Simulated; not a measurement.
Reaction (redistribution): `BN([SiH3])[SiH2]C` + `C[AsH]C[SiH3]` → `[SiH3]C[AsH][SiH3]` + `BN(C)[SiH2]C`

Calculated with an electronic-structure code (gas phase, PBE0-D4/def2-TZVP geometries, no zero-point term in ΔE). CCSD(T)/CBS is the MP2 limit (def2-TZVPP, def2-QZVPP) plus CCSD(T) − MP2 in def2-TZVPP, frozen cores. DFT in def2-TZVPP. For As outer-core shells are correlated without core-valence functions, which leaves a few kJ/mol of doubt a bond. Scalar relativity is left out up to krypton. Each species was taken in one conformer, which may not be the lowest.

```csv
species,r2SCAN energy (Eh)
`BN([SiH3])[SiH2]C`,-702.71648
`C[AsH]C[SiH3]`,-2606.93946
`[SiH3]C[AsH][SiH3]`,-2858.31718
`BN(C)[SiH2]C`,-451.31663
```

(1) Work out ΔE.

Largest T1 diagnostic among the species: 0.012.

Answers

(1) ΔE = (-2858.31718) + (-451.31663) − (-702.71648) − (-2606.93946) = 0.02213 Eh = +58.1 kJ/mol. CCSD(T)/CBS gives +63.8 kJ/mol.

From PBE to PBE0 (25 % exact exchange), in def2-TZVPP and without D4, ΔE moves by +6.0 kJ/mol. In def2-TZVPP, CCSD(T) changes the Hartree–Fock value by −8.6 kJ/mol (the triples alone add −1.7 kJ/mol) and MP2 changes it by −3.4 kJ/mol.

Wall times of runs on species here: CCSD(T)/def2-TZVPP single point (4 runs), 5.5 s to 13 min each. They ran on 2 to 4 threads of various AMD EPYC and Arm Neoverse processors, plus one NVIDIA H100 GPU for one of the runs. Shared hosts and GPUs; development build.
